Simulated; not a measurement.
Reactions of B$_{2}$H$_{8}$N$_{2}$Si (`BNBN[SiH3]`).

Computed with an electronic-structure code on PBE0-D4/def2-TZVP structures; ΔE is electronic, products minus reactants. CCSD(T)/CBS is the MP2 limit (def2-TZVPP, def2-QZVPP) plus CCSD(T) − MP2 in def2-TZVPP, frozen cores. This one scheme is used for every species. Double bonds are as drawn, so ΔE can hold a change between cis and trans. For Ge outer-core shells are correlated without core-valence functions, which leaves a few kJ/mol of doubt a bond. Scalar relativity is left out up to krypton. One conformer a species, not always the lowest.

(1) Order these by ΔE at CCSD(T)/CBS, lowest first. (Best estimate.)
A. `BNBN[SiH3]` + `CNB[SiH3]` → `BNBNC` + `[SiH3]BN[SiH3]`
B. `BNBN[SiH3]` + `[CH3][AlH][O]C[SiH3]` → `[SiH3]C[O][AlH][SiH3]` + `BNBNC`
C. `BNBN[SiH3]` + `COC(C)=O` → `CC(=O)O[SiH3]` + `BNBNC`
D. `BNBN[SiH3]` + `CC` → `CCBN[SiH3]` + `BN`
E. `BNBN[SiH3]` + `C=[N][GeH3]` → `BN[SiH3]` + `BN/C=[N]/[GeH3]`
F. `BNBN[SiH3]` + `BO` → `BNB` + `OBN[SiH3]`
G. `BNBN[SiH3]` + `C/C([SiH3])=C\F` → `[SiH3]BN[SiH3]` + `BN/C(C)=C\F`

Largest T1 diagnostic: 0.014, for `CC(=O)O[SiH3]`.

Answers

(1) C (-10.4 kcal/mol), F (-2.9 kcal/mol), A (+4.5 kcal/mol), D (+17.9 kcal/mol), E (+20.1 kcal/mol), B (+28.5 kcal/mol), G (+32.8 kcal/mol).

Wall times of runs on species here (5 to 15 atoms): PBE0-D4/def2-TZVPP single point (19 runs), 0.65 to 13 s each; CCSD(T)/def2-TZVPP single point (19 runs), 2.1 s to 18 min each. They ran on 2 to 4 threads of various Arm Neoverse and Intel Xeon processors (where recorded). Some hosts were shared, and the program was a development build.
